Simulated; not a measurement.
`[SiH3]O[CH2][AlH][Cl]` + H₂O → `[OH][AlH][CH2]O[SiH3]` + HCl  (formal hydrolysis of the Al–Cl bond)

Calculated with an electronic-structure code (gas phase, PBE0-D4/def2-TZVP geometries, no zero-point term in ΔE). CCSD(T)/CBS is the MP2 limit (def2-TZVPP, def2-QZVPP) plus CCSD(T) − MP2 in def2-TZVPP, frozen cores. This one scheme is used for every species. Each species was taken in one conformer, which may not be the lowest.

`[SiH3]O[CH2][AlH][Cl]`:

Cartesian coordinates in Å:
```
Si -0.726 -1.247 0.678
O -1.330 -0.280 -0.482
C -0.626 0.983 -0.615
Al 1.329 0.593 -0.494
Cl 2.482 1.658 0.919
H -1.073 -0.856 2.065
H 0.795 -1.049 0.589
H -1.039 -2.665 0.405
H -0.905 1.395 -1.589
H -0.990 1.686 0.142
H 2.085 -0.218 -1.618
```

H₂O:

Z-matrix (Å, degrees):
```
O
H 1 0.960
H 1 0.960 2 105.1
```

`[OH][AlH][CH2]O[SiH3]`:

Z-matrix (Å, degrees):
```
C
Al 1 1.995
O 1 1.451 2 108.7
H 1 1.096 2 113.5 3 122.1
H 1 1.094 2 112.0 3 -117.3
O 2 1.703 1 116.5 3 -129.3
H 2 1.588 1 121.6 3 62.8
Si 3 1.628 1 114.1 2 44.1
H 6 0.955 2 123.0 1 -173.4
H 8 1.526 3 105.1 1 -38.2
H 8 1.485 3 114.7 1 76.8
H 8 1.479 3 110.7 1 -156.2
```

HCl:

Cartesian coordinates in Å:
```
Cl -0.271 -0.289 0.502
H 0.271 0.289 -0.502
```

```tsv
species	CCSD(T)/CBS(def2) energy (Eh)
`[SiH3]O[CH2][AlH][Cl]`	-1107.78882
H₂O	-76.37941
`[OH][AlH][CH2]O[SiH3]`	-723.77346
HCl	-460.38127
```

(1) Work out ΔE.

Largest T1 diagnostic among the species: 0.013.

Results:

(1) ΔE = (-723.77346) + (-460.38127) − (-1107.78882) − (-76.37941) = 0.01350 Eh = +8.5 kcal/mol.

From PBE to PBE0 (25 % exact exchange), in def2-TZVPP and without D4, ΔE moves by +1.0 kcal/mol.

Wall times of runs on species here (2 to 12 atoms): PBE0-D4/def2-TZVP vibrational analysis (2 runs), 0.8 to 1.5 s each on 2 threads; PBE0-D4/def2-TZVPP single point (4 runs), 0.2 to 3.3 s each on 2 to 4 threads; PBE0-D4/def2-TZVP relaxation (4 runs), 0.65 to 42 s each on 2 to 4 threads; CCSD(T)/def2-TZVPP single point (4 runs), 0.25 s to 2.4 min each on 2 to 4 threads. They ran on AMD EPYC 7B13 or Arm Neoverse V2 (where recorded). Some hosts were shared, and the program was a development build.
